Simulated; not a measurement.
The numbers below are computed, except where a source is named.
Species: Fm5+. Configuration: [Rn] 5f9 (the NIST ground configuration).

Level of theory: Dirac Kohn-Sham, PBE, spin-unpolarised, spherical densities, finite nucleus; open shells are shared between the two j in proportion to 2j + 1; Fermi nuclear charge, rms radius 5.89 fm (estimated from 0.836 A^(1/3) + 0.57 fm) (a radial shooting solver on a logarithmic mesh with Libxc functionals).

Energy parts (hartree):
total: -34875.6856
kinetic: 44887.2730
electron-nucleus: -91823.3430
Hartree: 12618.7153
exchange-correlation: -558.3309

Orbitals (lengths in bohr, moments of r in powers of bohr):
| orbital | occ. | eigenvalue (hartree) | <r^4> | <1/r> |
|---|---|---|---|---|
| 1s1/2 | 2 | -5225.927 | 1.242e-07 | 143.4 |
| 2s1/2 | 2 | -1010.398 | 0.00001609 | 37.02 |
| 2p1/2 | 2 | -978.7883 | 8.905e-06 | 37.10 |
| 2p3/2 | 4 | -763.9544 | 0.00001968 | 25.12 |
| 3s1/2 | 2 | -263.5059 | 0.0005712 | 13.32 |
| 3p1/2 | 2 | -248.6934 | 0.0004749 | 13.26 |
| 3p3/2 | 4 | -198.1225 | 0.0008437 | 10.07 |
| 3d3/2 | 4 | -174.7674 | 0.0005221 | 9.977 |
| 3d5/2 | 6 | -165.0504 | 0.0006114 | 9.396 |
| 4s1/2 | 2 | -72.07883 | 0.01112 | 5.717 |
| 4p1/2 | 2 | -65.15712 | 0.01105 | 5.614 |
| 4p3/2 | 4 | -51.42646 | 0.01837 | 4.525 |
| 4d3/2 | 4 | -40.48607 | 0.01835 | 4.352 |
| 4d5/2 | 6 | -38.04790 | 0.02097 | 4.147 |
| 4f5/2 | 6 | -23.63498 | 0.01950 | 3.909 |
| 4f7/2 | 8 | -22.95756 | 0.02077 | 3.833 |
| 5s1/2 | 2 | -18.45669 | 0.1803 | 2.598 |
| 5p1/2 | 2 | -15.58723 | 0.2072 | 2.489 |
| 5p3/2 | 4 | -12.01663 | 0.3467 | 2.074 |
| 5d3/2 | 4 | -7.79848 | 0.5227 | 1.860 |
| 5d5/2 | 6 | -7.26445 | 0.6050 | 1.779 |
| 6s1/2 | 2 | -4.45974 | 3.730 | 1.121 |
| 6p1/2 | 2 | -3.54768 | 5.376 | 1.017 |
| 6p3/2 | 4 | -2.88888 | 9.532 | 0.8514 |
| 5f5/2 | 3.85714 | -2.58494 | 2.329 | 1.331 |
| 5f7/2 | 5.14286 | -2.49952 | 2.559 | 1.299 |

The highest occupied level is 5f7/2 at -68.016 eV. Summed over all electrons, <r^2> = 41.47 bohr^2, which gives a Langevin (diamagnetic) susceptibility term of -32.8 x 10^-6 cm^3/mol. The electron density at the nucleus is 1.218e+07 e/bohr^3. For comparison, the ionisation energy in NIST's Atomic Spectra Database is 74 eV (theoretical). In exact Kohn-Sham theory the highest level is minus the ionisation energy, but local and semilocal functionals leave it too shallow, through self-interaction and a potential that decays too fast; potentials with the right tail come closer. The density falls to 0.001 e/bohr^3 at r = 3.05 bohr.

Beside tabulated values, note that spin-unpolarised runs miss the spin-polarisation part of the exchange energy of open shells.

The run behind this took 0.23 s (wall time) on one thread (processor not recorded).
